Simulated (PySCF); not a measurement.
The PySCF input:
```python
from pyscf import gto, scf, mcscf
import numpy

mol = gto.Mole()
mol.atom = '''
    C     0.012696    0.411719   -0.011371
    C     1.198734   -0.111003   -0.027853
    F    -1.191043   -0.126046    0.034014
    H     1.379855   -1.185187   -0.003696
    H     2.070948    0.515299   -0.067086
'''
mol.basis = '6-31g'
mol.charge = 0
mol.spin = 1
mol.verbose = 4
mol.build()

mf = scf.ROHF(mol)
mf.kernel()
mc = mcscf.CASSCF(mf, 7, 7)
mc.fix_spin_(ss=0.75)
mc.kernel()
occ = numpy.linalg.eigvalsh(mc.fcisolver.make_rdm1(mc.ci, mc.ncas, mc.nelecas))[::-1]
ss = mc.fcisolver.spin_square(mc.ci, mc.ncas, mc.nelecas)[0]
print('natural occupations', occ.round(4), ' <S^2>', round(ss, 4))
```

### Question
Estimate the total energy that PySCF with CASSCF(7,7)/6-31G returns for this input.

### Answer
-176.246236 Ha

### Question
Estimate the SCF-reference Mulliken (on the basis functions themselves) charges in atom order that CASSCF(7,7)/6-31G returns for this input.

### Answer
C1 0.45, C2 -0.46, F3 -0.40, H4 0.21, H5 0.20

### Question
Estimate the SCF-reference dipole moment that CASSCF(7,7)/6-31G returns for this input.

### Answer
1.70 D

### Question
What is the computed nuclear repulsion energy (CASSCF(7,7)/6-31G)?

### Answer
60.6636 Eh

These values belong to the state on which the SCF converged, which isn't shown to be the lowest.
